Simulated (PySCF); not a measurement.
Electron correlation in As (arsenic, neutral)

[Ar] 3d10 4s1 4p4, high-spin 4P determinant (an excited configuration). All numbers are calculated (PySCF 2.14, scalar relativity through the core potential, in aug-cc-pwCVTZ-PP with ECP10MDF (8s7p6d4f1g, 96 functions)). Frozen: 3s2 3p6 3d10; 5 electrons correlated.

```
  level  correlation energy (mhartree)
   CCSD                        -102.19
    (T)                         -11.88
CCSD(T)                        -114.07
```

Diagnostics: T1 = 0.039, D1 = 0.1109, largest double amplitude 0.287.

T1 exceeds 0.03, a sign that the reference determinant is poor. A double-excitation amplitude exceeds 0.15, a sign of near-degeneracy.

Cost of the coupled-cluster step: of the order of 24 core-seconds, for 5 correlated electrons.
